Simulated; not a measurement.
Q: Pa XI, configuration [Hg] 6p1. Method: Dirac Kohn-Sham, relativistic LDA (MacDonald-Vosko exchange, VWN5 correlation), spin-unpolarised, spherical densities, finite nucleus; open shells fill j = l - 1/2 first; Fermi nuclear charge, rms radius 5.6995 fm; computed with a radial shooting solver on a logarithmic mesh with Libxc functionals. Some entries of the table are withheld. Estimate them.

| orbital | occ. | eigenvalue (eV) | <r^2> (bohr^2) |
|---|---|---|---|
| 1s1/2 | 2 | -111893.8 | 0.0002730 |
| 2s1/2 | 2 | -20947.20 | 0.004025 |
| 2p1/2 | 2 | -20224.71 | 0.002777 |
| 2p3/2 | 4 | -16656.06 | 0.003941 |
| 3s1/2 | 2 | -5376.169 | 0.02599 |
| 3p1/2 | 2 | -5042.367 | 0.02334 |
| 3p3/2 | 4 | -4221.461 | 0.02946 |
| 3d3/2 | 4 | -3682.293 | (1) |
| 3d5/2 | 6 | -3513.596 | (2) |
| 4s1/2 | 2 | -1462.351 | (3) |
| 4p1/2 | 2 | -1311.374 | 0.1205 |
| 4p3/2 | 4 | -1097.964 | 0.1483 |
| 4d3/2 | 4 | -854.1784 | 0.1479 |
| 4d5/2 | 6 | -814.5294 | 0.1568 |
| 4f5/2 | 6 | (4) | 0.1513 |
| 4f7/2 | 8 | (5) | 0.1557 |
| 5s1/2 | 2 | (6) | 0.5188 |
| 5p1/2 | 2 | -369.4196 | 0.5629 |
| 5p3/2 | 4 | -318.5165 | 0.6890 |
| 5d3/2 | 4 | (7) | 0.8560 |
| 5d5/2 | 6 | (8) | 0.9050 |
| 6s1/2 | 2 | -167.1694 | 2.087 |
| 6p1/2 | 1 | -146.8989 | 2.384 |
| 6p3/2 | 0 | -134.0585 | 2.810 |
| 5f5/2 | 0 | (9) | 1.539 |
| 5f7/2 | 0 | (10) | 1.575 |
| 7s1/2 | 0 | -89.0335 | 6.325 |

A: 
(1) 3d3/2 <r^2> (bohr^2): 0.02211
(2) 3d5/2 <r^2> (bohr^2): 0.02374
(3) 4s1/2 <r^2> (bohr^2): 0.1208
(4) 4f5/2 eigenvalue (eV): -492.9287
(5) 4f7/2 eigenvalue (eV): -482.6424
(6) 5s1/2 eigenvalue (eV): -428.1422
(7) 5d3/2 eigenvalue (eV): -231.1112
(8) 5d5/2 eigenvalue (eV): -223.2758
(9) 5f5/2 eigenvalue (eV): -128.3972
(10) 5f7/2 eigenvalue (eV): -127.1824

Cost: the run behind this took 0.16 s of wall time on one thread (processor not recorded).
